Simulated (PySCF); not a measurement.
**Lu(CH3)3(NH3) at several levels of theory**

Computed with PySCF 2.14.0 (density fitting, no spin-orbit coupling) at the geometry relaxed with PBE0:

```xyz
17
Lu(CH3)3(NH3) (singlet; a saddle point, relaxed within its symmetry)
Lu    0.1492   -0.1492    0.1382
C     1.3414    1.4424    1.3446
H     1.9704    2.1104    0.7223
H     0.7095    2.1067    1.9679
H     2.0454    0.9641    2.0556
C    -1.4424   -1.3414    1.3446
H    -2.1104   -1.9704    0.7223
H    -0.9641   -2.0454    2.0556
H    -2.1067   -0.7095    1.9679
C     1.3575   -1.3575   -1.4375
H     1.1034   -1.1034   -2.4876
H     2.4515   -1.2005   -1.3561
H     1.2005   -2.4515   -1.3561
N    -1.2487    1.2487   -1.2462
H    -1.8543    1.8543   -0.6887
H    -0.7032    1.8620   -1.8550
H    -1.8620    0.7032   -1.8550
```

| level | basis | state | HOMO (eV) | gap (eV) | charge on Lu1 (e) | population of f-type functions on Lu1 (core shells left out) | dipole about the centre of mass (D) | largest force component (eV/Å) |
| --- | --- | --- | --- | --- | --- | --- | --- | --- |
| PBE0 | Lu def2-SVP with ECP28, C def2-SVP, H def2-SVP, N def2-SVP | singlet | -5.79 | 5.16 | 0.94 | 14.02 | 6.35 | 0.01 |
| r2SCAN | the same | singlet | -4.79 | 4.15 | 0.91 | 14.02 | 6.30 | 0.16 |
| PBE0 | Lu def2-TZVP with ECP28, C def2-TZVP, H def2-TZVP, N def2-TZVP | singlet | -5.91 | 5.06 | 1.52 | 14.01 | 6.26 | 0.27 |

Charges are Mulliken's, which hang on the basis. The relaxation used the grid (50, 194), these runs (75, 302) or, all-electron (x2c bases, spin-free X2C Hamiltonian), (99, 590).

Task: What does BP86 with Lu def2-SVP with ECP28, C def2-SVP, H def2-SVP, N def2-SVP give here?

Result: state singlet, HOMO (eV) -4.57, gap (eV) 3.41, charge on Lu1 (e) 0.76, population of f-type functions on Lu1 (core shells left out) 14.01, dipole about the centre of mass (D) 6.24, largest force component (eV/Å) 0.29. Time: 17 s on 4 threads of Arm Neoverse V2, with other jobs on the host, from an already converged density.

In the first row's basis the gap widens with exact exchange: 3.4 to 4.2 eV for BP86, r2SCAN (none); 5.2 eV for PBE0 (a fixed share).
